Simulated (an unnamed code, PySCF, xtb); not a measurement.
Reaction R1 → P1, each structure at its B3LYP-D3(BJ)/def2-TZVP stationary point, reached from a drawn start; harmonic modes at that level show minima.
R1, FH7OSi2 (SMILES F.[SiH3]O[SiH3]) (charge 0, multiplicity 1, Z-matrix in Å and degrees):
```
O
Si 1 1.6645
Si 1 1.6646 2 135.37
H 3 1.4734 1 107.04 2 178.50
H 2 1.4735 1 107.04 3 -179.25
H 3 1.4790 4 110.92 1 -119.02
H 2 1.4791 5 110.93 1 119.02
H 2 1.4792 5 110.96 7 122.00
H 3 1.4792 4 110.96 6 -122.01
H 1 1.7335 2 112.32 5 1.22
F 10 0.9402 5 116.38 2 -179.00
```
P1, FH7OSi2 (SMILES F[SiH3].O[SiH3]) (charge 0, multiplicity 1, Z-matrix in Å and degrees):
```
O
H 1 0.9605
Si 1 1.6613 2 118.77
H 3 1.4742 1 105.26 2 -178.57
H 3 1.4816 4 110.38 1 120.03
H 3 1.4819 4 110.56 5 120.29
Si 1 2.8184 2 111.52 3 143.34
F 7 1.6148 2 163.30 1 179.67
H 7 1.4729 8 106.74 2 -128.83
H 7 1.4757 9 112.68 8 -116.26
H 7 1.4758 9 112.27 10 -127.65
```

| level | reaction energy (kJ/mol) | minus MP2/CBS(aug-cc-pV(T+d)Z, aug-cc-pV(Q+d)Z) + ΔCCSD(T)/aug-cc-pV(T+d)Z |
|---|---|---|
| GFN1-xTB | -84.1 | -71.6 |
| HF/aug-cc-pV(D+d)Z | -24.8 | -12.2 |
| HF/aug-cc-pV(Q+d)Z | -20.4 | -7.8 |
| SVWN5/def2-TZVPPD | -7.7 | 4.9 |
| BLYP-D4/def2-TZVPPD | -12.3 | 0.2 |
| revPBE-D4/def2-TZVPPD | -11.1 | 1.5 |
| r2SCAN/def2-TZVPPD | -16.0 | -3.4 |
| B3LYP-D4/def2-TZVPPD | -12.5 | 0.1 |
| PBE0-D3(BJ)/def2-TZVPPD | -11.6 | 0.9 |
| PBE0-D4/def2-TZVPPD | -11.5 | 1.0 |
| BHLYP-D4/def2-TZVPPD | -13.2 | -0.6 |
| M06-2X/def2-TZVPPD | -15.1 | -2.6 |
| CAM-B3LYP/def2-TZVPPD | -14.6 | -2.0 |
| B2PLYP/def2-TZVPPD | -13.6 | -1.1 |
| B2PLYP-D3(BJ)/def2-TZVPPD | -12.0 | 0.6 |
| B2PLYP-D4/def2-TZVPPD | -12.5 | 0.0 |
| MP2/aug-cc-pV(T+d)Z | -10.4 | 2.1 |
| SCS-MP2/aug-cc-pV(T+d)Z | -13.2 | -0.6 |
| CCSD/aug-cc-pV(D+d)Z | -17.8 | -5.3 |
| MP2/CBS(aug-cc-pV(T+d)Z, aug-cc-pV(Q+d)Z) + ΔCCSD(T)/aug-cc-pV(T+d)Z | -12.6 | 0.0 |

 The comparison column counts from a level with limits of its own.

P less R. No zero-point or thermal terms. One arrangement of each flexible species, with no search for the lowest. No counterpoise correction.

Frozen-core correlation throughout. CBS(a, b) extrapolates the correlation energy as X⁻³ and adds the Hartree–Fock energy of set b.

Run with the unnamed code with Gaussian orbitals; PySCF for M06-2X and the D3/D4 terms; xtb for the GFN methods. No computed number here is a measurement.
